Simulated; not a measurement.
Ac+, 88 electrons, occupied as [Rn] 7s2 (the NIST ground configuration).

Method: Dirac Kohn-Sham, exchange-only LDA, spin-unpolarised, spherical densities, finite nucleus; Fermi nuclear charge, rms radius 5.6697 fm; computed with a radial shooting solver on a logarithmic mesh with Libxc functionals.

Energy parts (hartree):
part                   energy
total             -25750.7936
kinetic            30973.4376
electron-nucleus  -65956.0353
Hartree             9659.2755
exchange            -427.4714

Orbitals (lengths in bohr, moments of r in powers of bohr):
orbital  occ.  eigenvalue (hartree)   <1/r>      <r>
1s1/2       2             -3920.461   115.5  0.01434
2s1/2       2             -723.2537   29.01  0.05949
2p1/2       2             -697.4374   28.99  0.04834
2p3/2       4             -578.1492   21.93  0.05816
3s1/2       2             -180.4483   10.59   0.1548
3p1/2       2             -168.5613   10.51   0.1456
3p3/2       4             -141.3303   8.645   0.1633
3d3/2       4             -121.9763   8.550   0.1411
3d5/2       6             -116.3527   8.162   0.1464
4s1/2       2             -44.93129   4.533   0.3379
4p1/2       2             -39.60844   4.427   0.3367
4p3/2       4             -32.62401   3.782   0.3727
4d3/2       4             -23.99723   3.599   0.3712
4d5/2       6             -22.70191   3.462   0.3822
4f5/2       6             -11.38490   3.180   0.3762
4f7/2       8             -11.05868   3.128   0.3818
5s1/2       2              -9.80225   1.984   0.7149
5p1/2       2              -7.78963   1.872   0.7476
5p3/2       4              -6.21295   1.634   0.8285
5d3/2       4              -3.26922   1.403   0.9458
5d5/2       6              -3.04157   1.352   0.9758
6s1/2       2              -1.69707  0.8271    1.600
6p1/2       2              -1.13593  0.7276    1.801
6p3/2       4              -0.88415  0.6328    2.035
6d3/2       0              -0.27844  0.4106    3.103
6d5/2       0              -0.26107  0.3928    3.235
7s1/2       2              -0.31268  0.3161    3.986
7p1/2       0              -0.20322  0.2582    4.846
7p3/2       0              -0.17283  0.2309    5.402

The highest occupied level is 7s1/2 at -8.508 eV. The electron density at the nucleus is 4.825e+06 e/bohr^3.

Cost: the calculation behind this took 0.24 s of wall time on one thread (processor not recorded).
